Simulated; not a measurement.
The gradient vanishes at this geometry of PH4 (point group C2v).

```xyz
5

P      0.0000     0.0000     0.3292
H      1.6345     0.0000     0.4538
H      0.0000     1.0977    -0.6184
H     -1.6345     0.0000     0.4538
H      0.0000    -1.0977    -0.6184
```
Charge 0, spin multiplicity 2.

Problem. A frequency calculation with frozen-core CCSD(T)/6-31G, unrestricted follows. What does it show?

Solution. First-order saddle, 444i cm⁻¹. Modes (cm⁻¹): 444i, 728, 788, 997, 1054, 1058, 1436, 2238, 2264. The lowest imaginary mode moves mainly H2, H4. Stepping along it and relaxing lowers the energy by 8.05 kcal/mol: it ends as separated H3P + H (closest contact H2···H3 3.8 Å), SMILES P.[H], and the point group is then Cs (shallow minimum of a very loose contact (lowest mode 30 cm⁻¹)). At the final point <S²> of the reference = 0.75. At the end point: Which piece holds the spin is not read from the run. At the end point: Distances between the pieces and their soft modes are only loosely converged.
